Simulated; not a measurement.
Program: an electronic-structure code. Geometries: PBE0-D4/def2-TZVP. ΔE: electronic, gas phase. CBS: MP2 limit from def2 TZ/QZ plus the TZ coupled-cluster correction, frozen cores. This one scheme is used for every species. DFT in def2-TZVPP. HSE06 is defined as in plane-wave codes. For Ge outer-core shells are correlated without core-valence functions, which leaves a few kJ/mol of doubt a bond. Scalar relativity is left out up to krypton. One conformer a species, not always the lowest.

Reaction (cleavage of the B–Ge bond): `C[B](F)[GeH2][Cl]` + NH₃ → `CB(N)F` + `[Cl][GeH3]`

`C[B](F)[GeH2][Cl]`:

Z-matrix (Å, degrees):
```
C
B 1 1.548
H 1 1.096 2 109.9
H 1 1.091 2 113.5 3 123.1
H 1 1.096 2 109.6 3 -114.3
F 2 1.327 1 121.0 3 -124.0
Ge 2 2.092 1 123.2 3 56.1
Cl 7 2.174 2 107.1 1 0.8
H 7 1.539 2 114.5 1 -115.9
H 7 1.538 2 114.6 1 117.6
```

NH₃:

```xyz
4

N    -0.065    0.151   -0.229
H     0.422    0.708    0.462
H    -0.891   -0.225    0.220
H     0.534   -0.634   -0.453
```

`CB(N)F`:

Z-matrix (Å, degrees):
```
C
B 1 1.566
H 1 1.094 2 110.2
H 1 1.091 2 113.8 3 -121.5
H 1 1.094 2 110.2 3 116.9
N 2 1.396 1 124.5 3 121.2
F 2 1.347 1 118.6 3 -58.8
H 6 1.006 2 122.4 1 -180.0
H 6 1.003 2 123.0 1 0.0
```

`[Cl][GeH3]`:

Z-matrix (Å, degrees):
```
Ge
Cl 1 2.155
H 1 1.532 2 107.1
H 1 1.532 2 107.1 3 -120.0
H 1 1.532 2 107.1 3 120.0
```

```csv
level,ΔE (kcal/mol),difference from CCSD(T)/CBS
PBE0-D4,-31.5,-0.1
r2SCANh-D4,-32.6,-1.2
CAM-B3LYP-D4,-34.0,-2.6
PBE,-30.8,0.6
r2SCAN0,-33.5,-2.1
HSE06,-32.3,-0.9
HF/def2-QZVPP,-37.1,-5.7
HF/CBS(def2),-37.2,-5.8
MP2/CBS(def2),-31.9,-0.5
CCSD/CBS(def2),-32.0,-0.6
CCSD(T)/CBS,-31.4,0
```

Largest T1 diagnostic among the species: 0.012.

From r2SCAN to r2SCAN0 (25 % exact exchange), in def2-TZVPP and without D4, ΔE moves by −1.0 kcal/mol. The D4 term adds +1.3 kcal/mol with B3LYP and +0.8 kcal/mol with PBE0; it sums over pairs of atoms, weighted by their polarisabilities, and B3LYP, whose exchange is more repulsive, gets the larger term.

CCSD(T)/CBS has its own doubt, a few kJ/mol and more with outer-core shells, so smaller differences from it don't rank the levels.

B3LYP here is the variant with VWN-RPA as its local correlation; programs differ in this.

Wall-clock times of runs on species here (4 to 10 atoms): PBE0-D4/def2-TZVPP single point (4 runs), 0.46 to 3.1 s each on 2 to 4 threads; B3LYP-D4/def2-TZVPP single point (4 runs), 0.83 to 4.6 s each on 2 to 4 threads; r2SCANh-D4/def2-TZVPP single point (4 runs), 1.2 to 5.5 s each on 2 to 4 threads; CCSD(T)/def2-QZVPP single point, 10 s on 2 threads; MP2/def2-QZVPP single point (3 runs), 6 to 21 s each on 2 to 4 threads; PBE0-D4/def2-TZVP vibrational analysis (4 runs), 7.5 s to 2.3 min each on 2 to 4 threads. They ran on AMD EPYC 7R13 or Arm Neoverse V2 (where recorded). Some hosts were shared, and the program was a development build.
